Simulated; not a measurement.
Reactions of `BNC[TeH]`.

Calculated with an electronic-structure code (gas phase, PBE0-D4/def2-TZVP geometries, no zero-point term in ΔE). CBS: MP2 limit from def2 TZ/QZ plus the TZ coupled-cluster correction, frozen cores. This one scheme is used for every species. DFT in def2-TZVPP. B3LYP here is the variant with VWN-RPA as its local correlation; programs differ in this. def2 core potentials past Kr. For Ge, Sb, Te outer-core shells are correlated without core-valence functions, which leaves a few kJ/mol of doubt a bond. Scalar relativity is left out up to krypton. Each species was taken in one conformer, which may not be the lowest.

```tsv
reaction	HF/CBS(def2) (kJ/mol)	B3LYP-D4 (kJ/mol)	CCSD/CBS(def2) (kJ/mol)	MP2/CBS(def2) (kJ/mol)	CCSD(T)/CBS(def2) (kJ/mol)
`BNC[TeH]` + `OC=S` → `OC(=S)[TeH]` + `BNC`	7	-7	-1	-10	-4
`BNC[TeH]` + `[SbH3]` → `[SbH2][TeH]` + `BNC`	-128	-114	-117	-120	-114
`BNC[TeH]` + `[OH][Al]([OH])[F]` → `B[O][Al]([OH])[F]` + `NC[TeH]`	-4	21	19	26	23
`BNC[TeH]` + `[SH][GeH3]` → `B[S][GeH3]` + `NC[TeH]`	67	68	64	63	63
`BNC[TeH]` + H₂S → `BNCS` + H₂Te	5	14	16	23	18
```

Largest T1 diagnostic: 0.018, for `OC=S`.

Wall times of runs on species here (3 to 10 atoms): PBE0-D4/def2-TZVPP single point (14 runs), 0.25 to 4.1 s each; PBE0-D4/def2-TZVP vibrational analysis (13 runs), 1.5 s to 2.9 min each. They ran on 2 to 4 threads of various Arm Neoverse and Intel Xeon processors (where recorded). Some hosts were shared, so the times are rough. The program was a development build.
